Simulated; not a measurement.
Ti(C5H4Me)2(NCO)2 (C₁₄H₁₄N₂O₂Ti). Total charge 0; singlet. Geometry PBE-D4/def2-SVP; atoms count from 1.

```
atom   x (Å)   y (Å)   z (Å)
 Ti1   0.186  -0.236   0.024
  C2  -1.129   0.016   2.060
  C3  -2.275  -0.897   2.364
  C4   0.243  -0.166   2.431
  C5   1.000   0.925   1.937
  C6   0.103   1.799   1.241
  C7  -1.201   1.244   1.339
  H8  -2.945  -0.996   1.487
  H9  -2.879  -0.501   3.207
 H10  -1.927  -1.908   2.647
 H11   0.641  -1.030   2.976
 H12   2.077   1.075   2.069
 H13   0.362   2.744   0.749
 H14  -2.108   1.662   0.889
 C15   1.113   0.791  -1.969
 C16   0.408   1.865  -2.739
 C17   2.028   0.979  -0.895
 C18   2.503  -0.300  -0.465
 C19   1.911  -1.282  -1.309
 C20   1.042  -0.622  -2.211
 H21  -0.544   1.501  -3.172
 H22   1.043   2.217  -3.580
 H23   0.184   2.746  -2.104
 H24   2.326   1.949  -0.479
 H25   3.216  -0.492   0.345
 H26   2.048  -2.365  -1.227
 H27   0.390  -1.108  -2.946
 N28   0.010  -2.140   0.451
 C29  -0.204  -3.249   0.891
 O30  -0.416  -4.345   1.310
 N31  -1.476  -0.100  -1.014
 C32  -2.404   0.043  -1.780
 O33  -3.324   0.182  -2.527
```

Single mean-field runs in def2-TZVP are fitted with def2-universal-jkfit.

**Question.** Estimate the Mulliken populations of the heavy atoms from the PBE0/def2-TZVP orbitals of the program.

**Answer.** 
```csv
atom,charge (e),d electrons
Ti1,0.34,2.57
C2,0.12,–
C3,-0.44,–
C4,-0.10,–
C5,-0.17,–
C6,-0.14,–
C7,-0.13,–
C15,0.12,–
C16,-0.44,–
C17,-0.23,–
C18,-0.11,–
C19,-0.12,–
C20,-0.08,–
N28,-0.26,–
C29,0.20,–
O30,-0.30,–
N31,-0.26,–
C32,0.21,–
O33,-0.30,–
```
Mulliken values and Mayer orders depend strongly on the basis.

**Question.** And the Mayer bond orders between bonded heavy atoms (over 0.3)?

**Answer.** Ti1–C2 0.32 (2.44 Å); Ti1–C4 0.32 (2.41 Å); Ti1–C5 0.37 (2.38 Å); Ti1–C6 0.36 (2.37 Å); Ti1–C7 0.32 (2.42 Å); Ti1–C15 0.30 (2.43 Å); Ti1–C17 0.38 (2.39 Å); Ti1–C18 0.35 (2.37 Å); Ti1–C19 0.33 (2.42 Å); Ti1–C20 0.31 (2.42 Å); Ti1–N28 0.93 (1.96 Å); Ti1–N31 0.92 (1.96 Å); C2–C3 0.95 (1.50 Å); C2–C4 1.22 (1.43 Å); C2–C7 1.25 (1.43 Å); C4–C5 1.29 (1.42 Å); C5–C6 1.18 (1.43 Å); C6–C7 1.28 (1.42 Å); C15–C16 0.95 (1.50 Å); C15–C17 1.22 (1.42 Å); C15–C20 1.20 (1.44 Å); C17–C18 1.19 (1.43 Å); C18–C19 1.29 (1.42 Å); C19–C20 1.34 (1.42 Å); N28–C29 2.15 (1.21 Å); C29–O30 2.02 (1.19 Å); N31–C32 2.15 (1.21 Å); C32–O33 2.02 (1.19 Å).
